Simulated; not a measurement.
Born–Oppenheimer molecular dynamics of C₂H₈N₂Si (13 atoms, charge 0, multiplicity 1). It starts at the highest image of a converged band. Of that band: Neighbouring images differ by up to 1.6 eV, so the band resolves the path poorly. A vibrational analysis at the climbing image gives one clearly imaginary mode, 1205i cm⁻¹: a first-order saddle point.

Level of theory: RKS PBE0/def2-SVP.

- ensemble: NVE (velocity Verlet)
- time step: 0.5 fs
- steps asked: 200
- starting velocities drawn for: 100 K
- seed: 2939

First frame:

```xyz
13
Properties=species:S:1:pos:R:3
C -1.103 1.272 0.032
Si 0.175 -0.067 0.257
N 1.495 0.519 1.171
C -0.155 -1.839 0.208
N 0.464 -0.924 -1.302
H -1.510 1.584 1.006
H -0.673 2.165 -0.450
H -1.938 0.917 -0.589
H 2.221 -0.123 1.466
H 1.831 1.471 1.091
H -1.198 -2.122 -0.016
H 0.684 -1.989 -0.849
H -0.272 -0.899 -2.011
```

(1) How far do the bonds stretch over the last three quarters of this one trajectory? (Pairs bonded in most of those frames.)

Results:

(1) 
```json
{"bond": "C1–Si2", "mean (Å)": "1.884", "spread (Å)": "0.014", "shortest": "1.86", "longest": "1.91"}
{"bond": "C1–H6", "mean (Å)": "1.102", "spread (Å)": "0.011", "shortest": "1.08", "longest": "1.12"}
{"bond": "C1–H7", "mean (Å)": "1.103", "spread (Å)": "0.015", "shortest": "1.08", "longest": "1.13"}
{"bond": "C1–H8", "mean (Å)": "1.101", "spread (Å)": "0.014", "shortest": "1.07", "longest": "1.13"}
{"bond": "Si2–N3", "mean (Å)": "1.715", "spread (Å)": "0.019", "shortest": "1.69", "longest": "1.75"}
{"bond": "Si2–C4", "mean (Å)": "1.751", "spread (Å)": "0.046", "shortest": "1.66", "longest": "1.80"}
{"bond": "Si2–N5", "mean (Å)": "2.011", "spread (Å)": "0.174", "shortest": "1.78", "longest": "2.27"}
{"bond": "N3–H9", "mean (Å)": "1.013", "spread (Å)": "0.004", "shortest": "1.01", "longest": "1.02"}
{"bond": "N3–H10", "mean (Å)": "1.013", "spread (Å)": "0.004", "shortest": "1.01", "longest": "1.02"}
{"bond": "C4–N5", "mean (Å)": "1.581", "spread (Å)": "0.164", "shortest": "1.36", "longest": "1.91"}
{"bond": "C4–H11", "mean (Å)": "1.098", "spread (Å)": "0.012", "shortest": "1.08", "longest": "1.12"}
{"bond": "N5–H12", "mean (Å)": "1.029", "spread (Å)": "0.026", "shortest": "0.98", "longest": "1.09"}
{"bond": "N5–H13", "mean (Å)": "1.028", "spread (Å)": "0.018", "shortest": "0.99", "longest": "1.07"}
```

Mean temperature of the second half: 440 K. The conserved energy stayed within 0.075 meV per atom of its start (net change -0.0071 meV per atom), so the integration is sound. The kinetic energy rose, since the run started high on the potential surface and went downhill. A run of 0.1 ps of so small a system gives no equilibrium averages. The orbitals stay closed-shell, which can raise the energy where a bond breaks towards radicals; this wasn't checked here.

Time of the run: 5.5 min on 2 threads of Intel(R) Xeon(R) 6975P-C (Granite Rapids), on a shared host, peak memory 0.28 GiB.
